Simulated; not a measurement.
Ga3+, 28 electrons, occupied as [Ar] 4s(up 0.5, down 0.5) 3d(up 4.5, down 4.5) (fractional occupations, a model configuration). All-electron calculation, non-relativistic Kohn-Sham, SCAN, spin-polarised, spherical densities, point nucleus; meta-GGA in the generalised Kohn-Sham scheme. Program: a radial shooting solver on a logarithmic mesh with Libxc functionals.

X-ray form factor f0, the Fourier transform of the density (f0(0) = 28):

| sin(theta)/lambda (1/angstrom) | f0 (electrons) |
|---|---|
| 0.05 | 27.725 |
| 0.1 | 26.947 |
| 0.15 | 25.779 |
| 0.2 | 24.361 |
| 0.25 | 22.813 |
| 0.3 | 21.224 |
| 0.4 | 18.128 |
| 0.5 | 15.333 |
| 0.6 | 12.963 |
| 0.8 | 9.589 |
| 1 | 7.672 |
| 1.25 | 6.389 |
| 1.5 | 5.571 |
| 2 | 4.194 |

Cost: the run behind this took 0.38 s (wall time) on one thread (processor not recorded).
